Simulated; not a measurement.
Born–Oppenheimer molecular dynamics of BF₂HSi (5 atoms, charge 0, multiplicity 1). It starts from a relaxed structure.

Method: RKS PBE0-D4/def2-SVP.

```yaml
ensemble: NVE (velocity Verlet)
time_step: 0.5 fs
steps_asked: 100
starting_velocities_drawn_for: 1000 K
seed: 78060
```

Frames 1 fs apart, positions in Å, forces in eV/Å.

Velocities at 20.0 fs (Å/ps):

```
F 4.95 -0.63 -0.74
B -8.44 -4.66 -1.12
Si -0.94 3.30 -4.82
F 0.60 -0.30 7.76
H 12.15 -24.49 13.96
```

```xyz
5
Properties=species:S:1:pos:R:3:forces:R:3 time_fs=20.0 energy_less_start_eV=0.150 T=613
F -0.299 -0.896 2.108 -0.25 -0.25 0.55
B -0.240 -0.511 0.916 0.35 0.11 0.22
Si -0.415 0.479 -0.746 -0.36 -0.27 -0.77
F 0.265 -0.664 -1.748 -0.09 0.27 -0.14
H 0.768 1.199 -0.130 0.35 0.15 0.14
5
Properties=species:S:1:pos:R:3:forces:R:3 time_fs=21.0 energy_less_start_eV=0.151 T=612
F -0.294 -0.896 2.108 -0.24 -0.27 0.61
B -0.248 -0.515 0.915 0.34 0.18 0.10
Si -0.416 0.482 -0.750 -0.33 -0.18 -0.61
F 0.266 -0.664 -1.741 -0.04 0.16 -0.24
H 0.782 1.175 -0.115 0.28 0.11 0.14
5
Properties=species:S:1:pos:R:3:forces:R:3 time_fs=22.0 energy_less_start_eV=0.151 T=611
F -0.289 -0.897 2.107 -0.23 -0.28 0.66
B -0.256 -0.520 0.914 0.33 0.24 0.01
Si -0.417 0.486 -0.756 -0.27 -0.06 -0.44
F 0.266 -0.664 -1.733 0.00 0.06 -0.35
H 0.798 1.152 -0.099 0.17 0.05 0.12
5
Properties=species:S:1:pos:R:3:forces:R:3 time_fs=23.0 energy_less_start_eV=0.153 T=605
F -0.285 -0.898 2.107 -0.22 -0.28 0.67
B -0.264 -0.524 0.913 0.32 0.29 -0.05
Si -0.418 0.489 -0.761 -0.18 0.07 -0.25
F 0.267 -0.665 -1.726 0.05 -0.05 -0.45
H 0.816 1.130 -0.082 0.02 -0.03 0.08
5
Properties=species:S:1:pos:R:3:forces:R:3 time_fs=24.0 energy_less_start_eV=0.157 T=595
F -0.280 -0.899 2.108 -0.20 -0.27 0.64
B -0.271 -0.528 0.912 0.31 0.33 -0.08
Si -0.419 0.492 -0.766 -0.08 0.19 -0.07
F 0.267 -0.665 -1.718 0.09 -0.15 -0.55
H 0.834 1.107 -0.064 -0.12 -0.10 0.05
5
Properties=species:S:1:pos:R:3:forces:R:3 time_fs=25.0 energy_less_start_eV=0.164 T=578
F -0.276 -0.900 2.108 -0.18 -0.25 0.59
B -0.278 -0.532 0.911 0.29 0.37 -0.07
Si -0.421 0.495 -0.772 0.01 0.29 0.11
F 0.268 -0.665 -1.712 0.14 -0.24 -0.64
H 0.851 1.084 -0.046 -0.26 -0.16 0.01
5
Properties=species:S:1:pos:R:3:forces:R:3 time_fs=26.0 energy_less_start_eV=0.171 T=560
F -0.272 -0.902 2.110 -0.16 -0.22 0.50
B -0.285 -0.535 0.910 0.28 0.39 -0.03
Si -0.422 0.499 -0.777 0.08 0.36 0.26
F 0.269 -0.665 -1.705 0.17 -0.33 -0.72
H 0.866 1.059 -0.028 -0.36 -0.20 -0.01
5
Properties=species:S:1:pos:R:3:forces:R:3 time_fs=27.0 energy_less_start_eV=0.178 T=542
F -0.267 -0.903 2.111 -0.15 -0.19 0.39
B -0.292 -0.538 0.909 0.26 0.41 0.02
Si -0.423 0.502 -0.782 0.12 0.40 0.40
F 0.269 -0.666 -1.699 0.20 -0.40 -0.80
H 0.877 1.032 -0.009 -0.44 -0.22 -0.02
5
Properties=species:S:1:pos:R:3:forces:R:3 time_fs=28.0 energy_less_start_eV=0.183 T=529
F -0.263 -0.905 2.112 -0.13 -0.15 0.27
B -0.298 -0.541 0.908 0.23 0.42 0.09
Si -0.425 0.506 -0.787 0.14 0.41 0.51
F 0.270 -0.666 -1.693 0.23 -0.46 -0.86
H 0.884 1.003 0.009 -0.48 -0.21 -0.01
5
Properties=species:S:1:pos:R:3:forces:R:3 time_fs=29.0 energy_less_start_eV=0.185 T=522
F -0.259 -0.907 2.114 -0.11 -0.11 0.14
B -0.304 -0.543 0.907 0.21 0.42 0.17
Si -0.426 0.509 -0.792 0.14 0.39 0.59
F 0.271 -0.667 -1.688 0.24 -0.51 -0.90
H 0.886 0.972 0.027 -0.48 -0.20 0.01
5
Properties=species:S:1:pos:R:3:forces:R:3 time_fs=30.0 energy_less_start_eV=0.185 T=522
F -0.255 -0.908 2.115 -0.09 -0.06 0.00
B -0.310 -0.545 0.906 0.17 0.43 0.24
Si -0.427 0.513 -0.797 0.12 0.33 0.65
F 0.272 -0.669 -1.683 0.25 -0.53 -0.94
H 0.884 0.939 0.045 -0.45 -0.17 0.05
5
Properties=species:S:1:pos:R:3:forces:R:3 time_fs=31.0 energy_less_start_eV=0.183 T=528
F -0.251 -0.910 2.117 -0.07 -0.02 -0.12
B -0.316 -0.546 0.905 0.13 0.43 0.29
Si -0.428 0.517 -0.802 0.08 0.26 0.68
F 0.274 -0.670 -1.678 0.25 -0.54 -0.95
H 0.877 0.904 0.064 -0.40 -0.13 0.10
```

Of the whole run (50 fs, mean temperature of the second half 638 K): The conserved energy stayed within 0.11 meV per atom of its start (net change 0.095 meV per atom), so the integration is sound. A run of 0.05 ps of so small a system gives no equilibrium averages. The orbitals stay closed-shell, which can raise the energy where a bond breaks towards radicals; this wasn't checked here.

The run took 7.1 min on 1 CPU thread of a shared host.
